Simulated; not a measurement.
Ag(CO)(SiH3) (CH₃AgOSi), 7 atoms. Hardware: 4 threads of Arm Neoverse V2 on a shared host.

In the def2 sets Ag takes a core potential; there is no spin–orbit coupling.

**Question.** How many basis functions does each of these runs have, and roughly what does it cost? PBE0-D4/def2-TZVPD, charge 0 singlet, energy, from earlier orbitals; PBE-D4/def2-TZVPD, charge 0 singlet, energy, from earlier orbitals; LC-ωPBE (ω = 0.30 bohr⁻¹)/def2-TZVP, charge 0 singlet, energy, from earlier orbitals; r2SCAN-D4/def2-TZVP, charge 1 doublet at the geometry of the charge 0 singlet, energy, from earlier orbitals; LC-ωPBE/def2-TZVP, charge 0 singlet, energy, from earlier orbitals; PBE0-D4/def2-SVP, charge 0 singlet, frequencies; LC-ωPBE (ω = 0.15 bohr⁻¹)/def2-TZVP, charge 0 singlet, energy, from earlier orbitals; PBE-D4/def2-TZVP, charge 0 triplet at the geometry of the charge 0 singlet, energy, from earlier orbitals; LC-ωPBE (ω = 0.10 bohr⁻¹)/def2-TZVP, charge 1 doublet at the geometry of the charge 0 singlet, energy, from earlier orbitals; PBE0-D4/def2-TZVP, charge 0 singlet, energy, from earlier orbitals; PBE0-D4/def2-TZVP, charge 0 triplet at the geometry of the charge 0 singlet, energy; PBE-D4/def2-TZVPD, charge -1 doublet, energy, from earlier orbitals.

**Answer.** Other jobs shared the machine, so times can vary by a factor of up to 3. A dash marks memory too small to be measured apart from the calling script's.

```json
{"run": "PBE0-D4/def2-TZVP, charge 0 singlet, energy, from earlier orbitals", "functions": "157", "fitting or Cholesky vectors": "1117", "wall time": "1.4 s", "peak host memory (GiB)": "–"}
{"run": "LC-ωPBE (ω = 0.15 bohr⁻¹)/def2-TZVP, charge 0 singlet, energy, from earlier orbitals", "functions": "157", "fitting or Cholesky vectors": "1068", "wall time": "1.4 s", "peak host memory (GiB)": "–"}
{"run": "LC-ωPBE/def2-TZVP, charge 0 singlet, energy, from earlier orbitals", "functions": "157", "fitting or Cholesky vectors": "1068", "wall time": "1.4 s", "peak host memory (GiB)": "–"}
{"run": "LC-ωPBE (ω = 0.30 bohr⁻¹)/def2-TZVP, charge 0 singlet, energy, from earlier orbitals", "functions": "157", "fitting or Cholesky vectors": "1068", "wall time": "1.5 s", "peak host memory (GiB)": "–"}
{"run": "PBE-D4/def2-TZVPD, charge 0 singlet, energy, from earlier orbitals", "functions": "187", "fitting or Cholesky vectors": "1139", "wall time": "1.8 s", "peak host memory (GiB)": "–"}
{"run": "PBE0-D4/def2-TZVPD, charge 0 singlet, energy, from earlier orbitals", "functions": "187", "fitting or Cholesky vectors": "1193", "wall time": "2.1 s", "peak host memory (GiB)": "–"}
{"run": "LC-ωPBE (ω = 0.10 bohr⁻¹)/def2-TZVP, charge 1 doublet at the geometry of the charge 0 singlet, energy, from earlier orbitals", "functions": "157", "fitting or Cholesky vectors": "1068", "wall time": "3.6 s", "peak host memory (GiB)": "–"}
{"run": "PBE-D4/def2-TZVPD, charge -1 doublet, energy, from earlier orbitals", "functions": "187", "fitting or Cholesky vectors": "1139", "wall time": "3.7 s", "peak host memory (GiB)": "–"}
{"run": "r2SCAN-D4/def2-TZVP, charge 1 doublet at the geometry of the charge 0 singlet, energy, from earlier orbitals", "functions": "157", "fitting or Cholesky vectors": "1068", "wall time": "4.7 s", "peak host memory (GiB)": "–"}
{"run": "PBE-D4/def2-TZVP, charge 0 triplet at the geometry of the charge 0 singlet, energy, from earlier orbitals", "functions": "157", "fitting or Cholesky vectors": "1068", "wall time": "8.5 s", "peak host memory (GiB)": "–"}
{"run": "PBE0-D4/def2-TZVP, charge 0 triplet at the geometry of the charge 0 singlet, energy", "functions": "157", "fitting or Cholesky vectors": "1117", "wall time": "25 s", "peak host memory (GiB)": "0.64"}
{"run": "PBE0-D4/def2-SVP, charge 0 singlet, frequencies", "functions": "92", "fitting or Cholesky vectors": "1013", "wall time": "33 s", "peak host memory (GiB)": "–"}
```
